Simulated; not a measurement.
Program: an electronic-structure code.

C₄H₁₀BBrO, SMILES `COB(Br)C(C)C`. Charge 0, multiplicity 1. All single points use the PBE0-D4/def2-TZVP geometry. It is one conformer, not always the lowest.

```xyz
17

C    -1.586   -0.231    1.954
O    -1.886    0.326    0.691
B    -1.056    0.336   -0.361
Br   -1.775    1.269   -1.908
C     0.403   -0.253   -0.402
C     0.868   -0.736   -1.770
C     1.358    0.816    0.150
H    -1.225    0.554    2.623
H    -2.508   -0.645    2.363
H    -0.835   -1.021    1.892
H     0.437   -1.108    0.286
H     0.895    0.086   -2.488
H     0.206   -1.504   -2.178
H     1.875   -1.160   -1.705
H     2.382    0.432    0.184
H     1.357    1.703   -0.490
H     1.088    1.135    1.160
```

**Question.** What is the dipole moment at B3LYP/def2-TZVPP? (Best estimate.)

**Answer.** The calculation gave: 3.27 D, with components (1.40, -1.49, 2.55) D in this frame, pointing from negative to positive charge.

**Question.** And with PBE, r2SCAN, ωB97M-V? (Estimate.)

**Answer.** The calculation gave: PBE 3.14 D, r2SCAN 3.27 D, ωB97M-V 3.31 D.

**Question.** Give the Mulliken charges with B3LYP, r2SCAN, PBE in def2-TZVPP. (An estimate is asked.)

**Answer.** The calculation gave: 
```tsv
atom	B3LYP	r2SCAN	PBE
C1	-0.12	-0.01	-0.14
O2	-0.22	-0.23	-0.15
B3	0.17	0.18	0.11
Br4	-0.16	-0.14	-0.13
C5	-0.01	0.03	-0.02
C6	-0.25	-0.15	-0.24
C7	-0.30	-0.19	-0.29
H8	0.11	0.07	0.11
H9	0.12	0.08	0.12
H10	0.09	0.06	0.09
H11	0.04	0.00	0.04
H12	0.09	0.06	0.08
H13	0.08	0.05	0.08
H14	0.08	0.04	0.07
H15	0.08	0.05	0.08
H16	0.10	0.06	0.10
H17	0.09	0.05	0.08
```

B3LYP here is the variant with VWN-RPA as its local correlation; programs differ in this.

Wall-clock times of runs on this molecule (17 atoms): PBE0-D4/def2-TZVPP single point, 7.5 s; B97M-V/def2-TZVPP single point, 11 s; wB97M-V/def2-TZVPP single point, 14 s; PBE0-D4/def2-TZVP relaxation, 1.8 min. They ran on one NVIDIA H100 GPU, with 2 threads (processor not recorded). Some GPUs were shared, and the program was a development build.
